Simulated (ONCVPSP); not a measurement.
What one change does to a pseudopotential (Bk, ONCV)

```
Element                 : Bk
Generator               : ONCVPSP 4.0.1
Type                    : optimised norm-conserving Vanderbilt (ONCV)
Functional              : PBE
Relativity              : scalar-relativistic
Frozen core             : [Xe] 4f14 5d10
Valence charge          : 19
Reference configuration : 5f9 6s2 6p6 6d0.5 7s1.5
Partial waves           : 6s+7s: rc 2.30 bohr, ncon 3, nbas 7, qcut 6 1/bohr, 2 projectors; 6p: rc 2.35 bohr, ncon 5, nbas 10, qcut 4.7 1/bohr, 2 projectors, debl 2.3 Ha; 6d: rc 3.20 bohr, ncon 5, nbas 10, qcut 3.4 1/bohr, 2 projectors, debl 1.1 Ha; 5f: rc 1.50 bohr, ncon 5, nbas 10, qcut 11.2 1/bohr, 2 projectors, debl 3.4 Ha
Local potential         : polynomial inside 1.15 bohr (lpopt 3, dvloc0 3 Ha)
Core correction         : none
```

All-electron outer shells of the reference configuration (PBE, scalar-relativistic, ld1.x):

```tsv
shell	level (eV)	outermost node (bohr)	outermost maximum (bohr)
5d	-121.25	0.39	0.71
6s	-54.29	0.70	1.21
6p	-23.59	0.80	1.47
7s	-3.92	1.59	3.32
5f	-3.43	0.39	0.89
6d	-0.87	0.96	2.46
```

Change: local potential polynomial inside 1.15 bohr (lpopt 3, dvloc0 -0.5 Ha).

Cutoffs: the cutoffs (Ha) at which the residual kinetic energy of the hardest occupied pseudo-wave falls to 1 and 0.1 mHa per electron; they do not see the model core or the augmentation charge, which bear on the density cutoff. Errors are all-electron minus pseudo energies relative to the spin-unpolarised reference configuration.

Problem. How do hardness, ghosts and transferability respond?

Solution. The potential gets neither clearly harder nor softer (53 Ha and 58 Ha → 53 Ha and 58 Ha); both files keep a bound ghost (s); the errors of the 3 common tests hardly move; the range in which the p phases agree narrows (upper end 3.5 → 2.3).

| quantity | base | changed |
| --- | --- | --- |
| cutoff, loose | 53 Ha | 53 Ha |
| cutoff, tight | 58 Ha | 58 Ha |
| bound ghosts | s | s |
| GHOST(+) flags under 300 eV | p at 95.7 eV | p at 63.5 eV |
| tests with a reliable result | 3 of 4 | 3 of 4 |
| error for 5f9 6s2 6p6 6d0 7s2, meV [ΔE -1.52 eV] | +1.2 | +1.1 |
| error for 5f9 6s2 6p6 6d0 7s1, meV [ΔE 5.00 eV] | -3.5 | -3.7 |
| error for 5f9 6s2 6p6 6d0 7s1.5, meV [ΔE 1.08 eV] | -0.7 | -0.8 |
| s: phases at 2.33 bohr within 0.05 rad from the reference energy up to (Ha; the scan ends near 5) | to the end of the scan | 4.8 |
| p: phases at 2.39 bohr within 0.05 rad from the reference energy up to (Ha; the scan ends near 5) | 3.5 | 2.3 |
| d: phases at 3.24 bohr within 0.05 rad from the reference energy up to (Ha; the scan ends near 5) | 3.8 | 3.8 |
| f: phases at 1.53 bohr within 0.05 rad from the reference energy up to (Ha; the scan ends near 5) | to the end of the scan | to the end of the scan |

 A true bound ghost makes a file unfit for plane-wave use even where its test errors are small: the radial tests pick states by their node count and pass the ghost by.

Run times: of two timed runs behind this, the shorter needed 6.9 s of wall time and the longer 7 s, on one thread (processor not recorded).
